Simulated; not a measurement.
Values are calculated unless marked as measured or tabulated.
Bh II, 106 electrons, occupied as [Rn] 5f14 6d4 7s2. Level of theory: scalar-relativistic Kohn-Sham, PBE, spin-polarised, spherical densities, point nucleus; open shells are filled with parallel spins first (spin-orbit coupling, left out, can overturn this in heavy ions); hard spherical wall at 7 bohr (a radial shooting solver on a logarithmic mesh with Libxc functionals).

Unscreened Slater integrals over Kohn-Sham orbitals (hartree). They are taken over the spin-up orbitals. Empty in this configuration: 7p.

\begin{tabular}{lr}
integral & value \\ \hline
F0(6d,6d) & 0.44614 \\
F2(6d,6d) & 0.23533 \\
F4(6d,6d) & 0.15616 \\
F0(6d,7s) & 0.37835 \\
G2(6d,7s) & 0.14435 \\
F0(6d,5f) & 0.56273 \\
F2(6d,5f) & 0.16134 \\
F4(6d,5f) & 0.079613 \\
G1(6d,5f) & 0.062746 \\
G3(6d,5f) & 0.052839 \\
G5(6d,5f) & 0.041559 \\
F0(6d,6p) & 0.52273 \\
F2(6d,6p) & 0.24756 \\
G1(6d,6p) & 0.27095 \\
G3(6d,6p) & 0.16977 \\
F0(6d,7p) & 0.30285 \\
F2(6d,7p) & 0.11762 \\
G1(6d,7p) & 0.069028 \\
G3(6d,7p) & 0.052661 \\
F0(7s,7s) & 0.34208 \\
F0(7s,5f) & 0.43462 \\
G3(7s,5f) & 0.020253 \\
F0(7s,6p) & 0.41411 \\
G1(7s,6p) & 0.049018 \\
F0(7s,7p) & 0.28704 \\
G1(7s,7p) & 0.15407 \\
F0(5f,5f) & 1.0876 \\
F2(5f,5f) & 0.54877 \\
F4(5f,5f) & 0.36303 \\
F6(5f,5f) & 0.26857 \\
F0(5f,6p) & 0.78861 \\
F2(5f,6p) & 0.32378 \\
G2(5f,6p) & 0.17344 \\
G4(5f,6p) & 0.13411 \\
F0(5f,7p) & 0.33018 \\
F2(5f,7p) & 0.048092 \\
G2(5f,7p) & 0.011799 \\
G4(5f,7p) & 0.010579 \\
F0(6p,6p) & 0.67573 \\
F2(6p,6p) & 0.37014 \\
F0(6p,7p) & 0.31927 \\
F2(6p,7p) & 0.078279 \\
G0(6p,7p) & 0.013255 \\
G2(6p,7p) & 0.018483 \\
F0(7p,7p) & 0.25772 \\
F2(7p,7p) & 0.14545 \\
\end{tabular}

Derived for the open shells (J is the average intra-shell exchange parameter used in DFT+U). 6d: Racah B = F2/49 - 5 F4/441 = 0.003032 hartree, C = 35 F4/441 = 0.01239 hartree, C/B = 4.09, F4/F2 = 0.664, J = (F2 + F4)/14 = 0.02796 hartree.

Time and hardware: the calculation behind this needed 0.48 s of wall time on one thread (processor not recorded).
